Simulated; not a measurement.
Reactions of C2H7FSSi (`C[SiH](S)CF`).

Program: an electronic-structure code. Geometries: PBE0-D4/def2-TZVP. ΔE: electronic, gas phase. CCSD(T)/CBS is the MP2 limit (def2-TZVPP, def2-QZVPP) plus CCSD(T) − MP2 in def2-TZVPP, frozen cores. DFT in def2-TZVPP. def2 core potentials past Kr. For Ge, I, Mg, Sn outer-core shells are correlated without core-valence functions, which leaves a few kJ/mol of doubt a bond. Scalar relativity is left out up to krypton. One conformer a species, not always the lowest. Close contacts that the SMILES don't draw, and that count in the energies: S···B 2.17 Å in `CBC(F)S`.

```tsv
reaction	MP2/CBS(def2) (kcal/mol)	B2PLYP (kcal/mol)
`C[SiH](S)CF` + `CBCF` → `C[SiH2]CF` + `CBC(F)S`	23.2	23.4
`C[SiH](S)CF` + `C=C(O)O` → `C=C(O)OC` + `FC[SiH2]S`	22.8	20.3
`C[SiH](S)CF` + `O[BH][Al]([SiH3])[SiH3]` → `FC[SiH]([SiH3])S` + `[CH3][Al]([SiH3])[BH]O`	5.3	6.0
`C[SiH](S)CF` + `[SiH3]O[SiH2]BS` → `C[SiH](S)O[SiH3]` + `FC[SiH2]BS`	-1.3	-1.2
`C[SiH](S)CF` + `[AlH2][SiH2]Cl` → `C[SiH]([AlH2])Cl` + `FC[SiH2]S`	1.3	1.1
`C[SiH](S)CF` + `CCOC#N` → `C[SiH](S)C#N` + `CCOCF`	-24.1	-22.7
`C[SiH](S)CF` + `F[CH2][SnH2][SiH3]` → `C[SiH]([SiH3])CF` + `F[CH2][SnH2][SH]`	8.6	7.4
`C[SiH](S)CF` + `[F][GeH2][I]` → `C[SiH](I)CF` + `[F][GeH2][SH]`	-1.3	0.0
`C[SiH](S)CF` + `[SiH3][O][Mg][Cl]` → `FC[SiH](S)Cl` + `[CH3][Mg][O][SiH3]`	26.9	27.5
`C[SiH](S)CF` + `B[SiH](C)[SiH3]` → `B[SiH](C)S` + `C[SiH]([SiH3])CF`	3.1	3.0
```

Task: Give the CCSD(T)/CBS values in the same order. (An estimate is asked.)

Result: The calculation gave: 23.2, 21.4, 5.6, -1.5, 1.3, -23.6, 7.5, -0.8, 27.1, 2.9 kcal/mol.

Largest T1 diagnostic: 0.015, for `O[BH][Al]([SiH3])[SiH3]`.

Wall-clock times of runs on species here (5 to 14 atoms): PBE0-D4/def2-TZVPP single point (29 runs), 1.1 to 8.5 s each on 2 to 4 threads; CCSD(T)/def2-TZVPP single point (29 runs), 3.5 s to 13 min each on 2 to 4 threads, plus one NVIDIA H100 GPU for 2 of the runs. They ran on various AMD EPYC, Arm Neoverse and Intel Xeon processors (where recorded). Some hosts and some GPUs were shared, and the program was a development build.
